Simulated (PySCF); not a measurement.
The PySCF input:
```python
from pyscf import gto, scf, cc

mol = gto.M(
    atom='''
O     0.003210    0.037124    1.100777
C    -0.004705    1.132784    0.306132
C     0.006077   -1.038904    0.290733
C    -0.006685    0.732466   -0.983357
C     0.000199   -0.672687   -1.022982
H    -0.008057    2.094604    0.774367
H     0.012330   -2.003975    0.757835
H     0.000727   -1.309578   -1.881567
''',
    basis='6-31g**',
    charge=0,
    spin=1,
    verbose=4,
)

mf = scf.UHF(mol)
mf.kernel()

mycc = cc.CCSD(mf)
mycc.kernel()
print('E(CCSD) = %.10f' % mycc.e_tot)
mf.analyze()
```

Problem. What does this run give for the SCF-reference <S^2>, total energy, SCF-reference HOMO energy, number of basis functions?

Solution. 
```json
{
  "SCF-reference <S^2>": "1.094",
  "total_energy": "-228.6762 Eh",
  "SCF-reference HOMO energy": "-9.03 eV",
  "number_of_basis_functions": "85"
}
```

These values belong to the state on which the SCF converged, which isn't shown to be the lowest.

Problem. Roughly what does it cost on one core?

Solution. very roughly 110 core-seconds.
